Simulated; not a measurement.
# Reading a saddle point

A first-order saddle point of CH₈OSi₂, singlet, PBE0-D4/def2-TZVP, with one imaginary mode of 1517i cm⁻¹:

```
12
angstrom
Si -1.4105 -0.4133 0.1958
Si 0.4431 -1.8220 -0.1414
H -1.6761 1.0845 -0.3853
O -0.7775 1.3409 0.4622
C 0.4562 1.7019 -0.1385
H -1.8719 -0.7700 1.5766
H 1.1768 -1.4824 -1.3917
H 1.4264 -1.8324 0.9800
H -0.1053 -3.1996 -0.2880
H 1.2751 1.2282 0.4102
H 0.4996 1.3777 -1.1851
H 0.5641 2.7865 -0.0946
```

Program: an electronic-structure code. Basis: def2-TZVPP and def2-QZVPP. Cores are frozen in the correlated methods. Extrapolation: Hartree–Fock as exp(−7.88 √X), correlation as X^−2.97.

Which contacts change along the imaginary mode, and what lies on either side? (A judgement: the text doesn't fix the answer.)

Computed: The step is Si₂H₄ ([SiH][SiH3]) + CH₄O ([CH3][OH]) → CH₈OSi₂ ([CH3][O][SiH2][SiH3]), with the molecules in contact on both sides. Shortening one way: Si1–H3, Si1–O4; lengthening the same way: H3–O4.
```
  pair  one side (Å)  saddle (Å)  other side (Å)
Si1–H3          2.49        1.63            1.49
Si1–O4          2.00        1.88            1.65
 H3–O4          0.96        1.26            2.58
```

Which side is lower, and how far does the saddle lie above each? (To be estimated.)

The calculation gives: The side with Si1–H3, Si1–O4 short is lower by 221.6 kJ/mol; the saddle lies 319.5 kJ/mol above it and 97.9 kJ/mol above the other (CCSD(T) at an estimated basis limit (MP2 extrapolated from triple and quadruple zeta, plus CCSD(T) − MP2 in triple zeta); electronic energies).

The T1 diagnostic stays at or below 0.016. The restricted Hartree–Fock reference is unstable towards an unrestricted one at one or more of these structures.

Losses and insertions of silylenes and their heavier kin drive the gas-phase chemistry of silicon and germanium vapour deposition.

Labels in which every atom is bracketed show which atoms are joined, not bond orders.

For scale, one of the runs: CCSD(T)/def2-TZVPP, 258 basis functions (an equivalent command: `dft run in.yaml --threads 4`). Hardware: 4 CPU threads, shared host. Wall time 100 s; peak host memory 5.6 GiB.
